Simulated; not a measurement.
Reactions of Cl$_{2}$F$_{2}$Ge, SMILES `[F][Ge]([F])([Cl])[Cl]`.

Calculated with an electronic-structure code (gas phase, PBE0-D4/def2-TZVP geometries, no zero-point term in ΔE). CCSD(T)/CBS adds triple-zeta CCSD(T) − MP2 to the extrapolated MP2 energy (def2 sets, frozen cores). This one scheme is used for every species, atoms too. Double bonds are as drawn, so ΔE can hold a change between cis and trans. Functionals use def2-TZVPP. No spin–orbit coupling; open shells (•) take unrestricted orbitals. Spin–orbit coupling would lower the free atoms: a little for Cl, F; clearly for Ge. def2 core potentials past Kr. Bonds to Ga, Ge, I, Nb are less sure, by a few kJ/mol each and by 10 to 20 or more in all where they break to atoms, as the def2 sets lack core-valence functions. Scalar relativity is left out up to krypton. Each species was taken in one conformer, which may not be the lowest. Close contacts that the SMILES don't draw, and that count in the energies: S···Ga 2.77 Å in `[F][GaH][CH2]S`.

| reaction | LDA (SPW92) (eV) | ωB97X-V (eV) | HF/CBS(def2) (eV) | PBE0-D4 (eV) | CCSD(T)/CBS(def2) (eV) |
| --- | --- | --- | --- | --- | --- |
| `[F][Ge]([F])([Cl])[Cl]` + `F/C(I)=C\I` → `[F][Ge]([Cl])([Cl])[I]` + `F/C=C(/F)I` | 0.15 | 0.28 | 0.31 | 0.20 | 0.38 |
| `[F][Ge]([F])([Cl])[Cl]` + `[OH][Nb]([OH])([OH])([F])[F]` → `[OH][Ge]([F])([Cl])[Cl]` + `[OH][Nb]([OH])([F])([F])[F]` | -0.19 | -0.18 | -0.15 | -0.18 | -0.13 |
| `[F][Ge]([F])([Cl])[Cl]` → Cl₂ + `[F][Ge][F]` | 3.47 | 3.57 | 3.73 | 3.54 | 3.45 |
| `[F][Ge]([F])([Cl])[Cl]` + H₂ → `[F][GeH]([F])[Cl]` + HCl | 0.36 | 0.42 | 0.30 | 0.42 | 0.41 |
| `[F][Ge]([F])([Cl])[Cl]` + H₂O → `[OH][Ge]([F])([Cl])[Cl]` + H–F | 0.15 | 0.21 | 0.27 | 0.18 | 0.16 |
| `[F][Ge]([F])([Cl])[Cl]` + HCl → `[F][Ge]([Cl])([Cl])[Cl]` + H–F | -0.11 | -0.04 | 0.05 | -0.15 | -0.12 |
| `[F][Ge]([F])([Cl])[Cl]` → Cl• + `[F][Ge]([F])[Cl]`• | 4.65 | 4.22 | 3.12 | 4.12 | 4.30 |
| `[F][Ge]([F])([Cl])[Cl]` + `[F][GaH][CH2]S` → `[F][Ge]([SH])([Cl])[Cl]` + `F[CH2][GaH][F]` | 0.64 | 0.64 | 0.66 | 0.62 | 0.73 |
| `[F][Ge]([F])([Cl])[Cl]` → 2 Cl• + 2 F• + Ge• | 20.46 | 17.36 | 12.01 | 17.06 | 17.31 |
| `[F][Ge]([F])([Cl])[Cl]` + H₂S → `[F][Ge]([SH])([Cl])[Cl]` + H–F | 0.00 | 0.14 | 0.33 | -0.01 | 0.02 |

Largest T1 diagnostic: 0.020, for `[OH][Nb]([OH])([OH])([F])[F]`.

Wall times of runs on species here (2 to 9 atoms): PBE0-D4/def2-TZVPP single point (20 runs), 0.05 to 6 s each on 2 to 4 threads, plus one NVIDIA H100 GPU for one of the runs; wB97X-V/def2-TZVPP single point (20 runs), 0.15 to 12 s each on 2 to 4 threads, plus one NVIDIA H100 GPU for one of the runs; PBE0-D4/def2-TZVP relaxation (20 runs), 0.15 to 67 s each on 2 to 4 threads, plus one NVIDIA H100 GPU for 2 of the runs; PBE0-D4/def2-TZVP vibrational analysis (20 runs), 0.15 s to 4.4 min each on 2 to 4 threads, plus one NVIDIA H100 GPU for 2 of the runs. They ran on various AMD EPYC, Arm Neoverse and Intel Xeon processors (where recorded). Some hosts and some GPUs were shared, so the times are rough. The program was a development build.
